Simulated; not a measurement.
Reactions of `CNC(C)F`.

Computed with an electronic-structure code on PBE0-D4/def2-TZVP structures; ΔE is electronic, products minus reactants. CBS: MP2 limit from def2 TZ/QZ plus the TZ coupled-cluster correction, frozen cores. This one scheme is used for every species. DFT in def2-TZVPP. Scalar relativity is left out up to krypton. One conformer a species, not always the lowest.

```
                                              reaction  r2SCAN-D4 (kcal/mol)  CCSD(T)/CBS(def2) (kcal/mol)
         `CNC(C)F` + `COB(N)O` → `COB(N)OC` + `CC(N)F`                   6.2                           6.6
`CNC(C)F` + `[NH2][Zn][SH]` → `C[S][Zn][NH2]` + `CNCF`                  11.2                          11.4
             `CNC(C)F` + `C#CO` → `C#COC(C)F` + CH₃NH₂                   6.9                           7.2
                 `CNC(C)F` + `BO` → `BOC(C)F` + CH₃NH₂                   7.1                           7.1
             `CNC(C)F` + `C=CNC` → `C=CN(C)C` + `CNCF`                   8.7                           8.3
  `CNC(C)F` + `C[SiH](S)S` → `C[Si](C)(S)S` + `CC(N)F`                 -18.6                         -18.5
                     `CNC(C)F` + NH₃ → `CNC(C)N` + H–F                   7.9                           4.0
```

Largest T1 diagnostic: 0.015, for `[NH2][Zn][SH]`.

Wall times of runs on species here (2 to 15 atoms): PBE0-D4/def2-TZVPP single point (19 runs), 0.15 to 7 s each; PBE0-D4/def2-TZVP vibrational analysis (16 runs), 1.2 s to 4.3 min each. They ran on 2 to 8 threads of various AMD EPYC and Arm Neoverse processors (where recorded). Some hosts were shared with other jobs. The program was a development build.
